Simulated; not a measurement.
## A barrier at the coupled-cluster level

Start structure (SiN2H4F2, closed shell), relaxed at PBE0-D4/def2-TZVP:

```json
{"atom": "Si1", "x (Å)": "-0.0783", "y (Å)": "-0.1492", "z (Å)": "0.4860"}
{"atom": "N2", "x (Å)": "1.4277", "y (Å)": "-0.0617", "z (Å)": "-0.2623"}
{"atom": "N3", "x (Å)": "-1.2921", "y (Å)": "0.3219", "z (Å)": "-0.5819"}
{"atom": "H4", "x (Å)": "-1.3592", "y (Å)": "-0.0655", "z (Å)": "-1.5070"}
{"atom": "F5", "x (Å)": "-0.2881", "y (Å)": "0.7640", "z (Å)": "1.7722"}
{"atom": "F6", "x (Å)": "-0.1668", "y (Å)": "-1.6330", "z (Å)": "1.0541"}
{"atom": "H7", "x (Å)": "1.7257", "y (Å)": "0.7637", "z (Å)": "-0.7526"}
{"atom": "H8", "x (Å)": "2.1987", "y (Å)": "-0.6304", "z (Å)": "0.0433"}
{"atom": "H9", "x (Å)": "-2.1675", "y (Å)": "0.6903", "z (Å)": "-0.2517"}
```

The step: SiN₂H₄F₂ ([NH2][Si]([NH2])([F])[F]) → SiNHF₂ ([NH][Si]([F])[F]) + NH₃ (still joined by a long Si–N bond); bonds formed: N2–H4; bonds broken: N3–H4; bonds weakened to dative contacts: Si1–N2. Computed with an electronic-structure code (basis: def2-TZVPP and def2-QZVPP); correlated methods freeze the cores. Extrapolation: Hartree–Fock as exp(−7.88 √X), correlation as X^−2.97. Energies below are by CCSD(T) at an estimated basis limit (MP2 extrapolated from triple and quadruple zeta, plus CCSD(T) − MP2 in triple zeta).

Question: What are the electronic barrier and the energy of the step, from the start structure to the end structure? (To be estimated.)

Answer: The calculation gives: Barrier 56.09 kcal/mol; step energy 45.79 kcal/mol (uphill); reverse barrier, their difference, 10.29 kcal/mol. Barrier and step energy count from the start structure, the reverse barrier from the end structure.

The saddle point: One imaginary mode of 1301i cm⁻¹.
```
  pair  start (Å)  saddle (Å)  end (Å)
 N2–H4       3.05        1.21     1.02
Si1–N2       1.68        1.83     1.90
 N3–H4       1.01        1.46     2.39
```

Zero-point energy (harmonic, PBE0-D4): ZPE is 37.31 kcal/mol at the start and 35.10 kcal/mol at the saddle, so the barrier goes from 56.09 to 53.88 kcal/mol.

First-order rate constant out of the start structure at 698 K by transition-state theory, with harmonic vibrational free energies alone and no tunnelling: ΔA‡ = 55.97 kcal/mol, so k = (kB T/h) exp(−ΔA‡/kB T) ≈ 10^-4 s⁻¹ (an order of magnitude at best: rotation, the number of equivalent paths and anharmonicity are left out).

The T1 diagnostic stays at or below 0.013.

Labels in which every atom is bracketed show which atoms are joined, not bond orders.

For scale, one of the runs: CCSD(T)/def2-TZVPP, 222 basis functions, launched by `dft run in.yaml --threads 4 --pin off --events-out ev --progress --plain --max-ram 9574MiB`. The run took 110 s on 4 CPU threads of an Arm Neoverse V2 (shared host), with 3.7 GiB of host memory at its peak.
